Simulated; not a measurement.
Problem. Species: Np68+. Configuration: [Ar] 3d6.5 4f0.5 (fractional occupations, a model configuration). Calculated with a radial shooting solver on a logarithmic mesh with Libxc functionals: scalar-relativistic Kohn-Sham, PBE, spin-unpolarised, spherical densities, finite nucleus; Fermi nuclear charge, rms radius 5.7436 fm. Some entries of the table are withheld. Estimate them.

orbital  occ.  eigenvalue (Ry)  r(max) (bohr)  <1/r> (bohr^-1)
1s          2        -9112.147       0.007972            125.0
2s          2        -1998.107        0.04742            29.60
2p          6        -1716.813        0.04059              (1)
3s          2        -741.8934         0.1320            11.29
3p          6        -662.2899         0.1340              (2)
3d        6.5        -600.7296            (3)              (4)
4f        0.5        -304.2171         0.2176            4.599

Solution. 
(1) 2p <1/r> (bohr^-1): 24.59
(2) 3p <1/r> (bohr^-1): 9.896
(3) 3d r(max) (bohr): 0.1085
(4) 3d <1/r> (bohr^-1): 9.175

Timing: the run behind this needed 0.11 s of wall time on one thread of Arm Neoverse N1. The host was shared with other jobs, which can slow a run.
